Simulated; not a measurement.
Consider the hydrogenolysis of the In–N bond: `C[O][InH][NH2]` + H₂ → `C[O][InH2]` + NH₃.

Program: an electronic-structure code. Geometries: PBE0-D4/def2-TZVP. ΔE: electronic, gas phase. CBS: MP2 limit from def2 TZ/QZ plus the TZ coupled-cluster correction, frozen cores. This one scheme is used for every species. Functionals use def2-TZVPP. Elements past krypton have def2 core potentials. For In outer-core shells are correlated without core-valence functions, which leaves a few kJ/mol of doubt a bond. One conformer a species, not always the lowest.

Question: Is it downhill or uphill in electronic energy at CCSD(T)/CBS, and by how much? (Estimate.)

Answer: the program gave: Downhill: ΔE = -4.2 kJ/mol.

Question: What do these levels give: CAM-B3LYP-D4, ωB97M-V, BLYP, MP2/def2-TZVPP, MP2/CBS(def2), CCSD/CBS(def2)? (Estimate.)

Answer: the program gave: CAM-B3LYP-D4 -15.0, ωB97M-V -13.9, BLYP -16.9, MP2/def2-TZVPP -1.1, MP2/CBS(def2) 4.7, CCSD/CBS(def2) -8.9 kJ/mol.

Largest T1 diagnostic among the species: 0.017.

From BLYP to BHLYP (50 % exact exchange), in def2-TZVPP and without D4, ΔE moves by −6.1 kJ/mol. At CCSD(T), def2-SVP lies −14.9 kJ/mol from the extrapolated value and def2-TZVPP −5.8 kJ/mol. In def2-TZVPP, CCSD(T) changes the Hartree–Fock value by +20.5 kJ/mol (the triples alone add +4.7 kJ/mol) and MP2 changes it by +29.4 kJ/mol.

Wall-clock times of runs on species here (2 to 10 atoms): PBE0-D4/def2-TZVPP single point (4 runs), 0.05 to 1.4 s each; PBE0-D4/def2-TZVP vibrational analysis (4 runs), 0.15 to 51 s each. They ran on 2 to 4 threads of various AMD EPYC and Arm Neoverse processors (where recorded). Some hosts were shared, and the program was a development build.
